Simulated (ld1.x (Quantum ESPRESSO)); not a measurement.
## Building the PAW potential for Cr (Z = 24) (LDA (PZ), scalar-relativistic).

```json
{
  "Element": "chromium",
  "Generator": "ld1.x (Quantum ESPRESSO) 7.5",
  "Type": "PAW",
  "Functional": "LDA (PZ)",
  "Relativity": "scalar-relativistic",
  "Frozen core": "[Ne]",
  "Valence charge": "14",
  "Reference configuration": "3s2 3p6 3d3 4s0 4p0 (charge +3)",
  "Partial waves": "3s (bound): rcut 1.15, rcutus 1.35 bohr; 4s (bound, empty): rcut 1.15, rcutus 1.35 bohr; 3p (bound): rcut 1.35, rcutus 1.45 bohr; 4p (bound, empty): rcut 1.35, rcutus 1.45 bohr; 3d (bound): rcut 0.95, rcutus 1.15 bohr; 3d channel at -0.45 Ry: rcut 0.95, rcutus 1.15 bohr",
  "Local potential": "all-electron potential smoothed inside 0.95 bohr (lloc = -1)",
  "Core correction": "Bessel-smoothed model core inside 0.80 bohr",
  "Augmentation charge": "PSQ, inside the norm-conserving radii"
}
```

Does this generation succeed?

No. ld1.x (Quantum ESPRESSO) 7.5 stopped with "new_paw_hamiltonian: negative rho": the spherical valence density built from the smooth waves and the augmentation charge turned negative at some radius.

Run time: the run behind this lasted 0.12 s of wall time on one thread (processor not recorded).
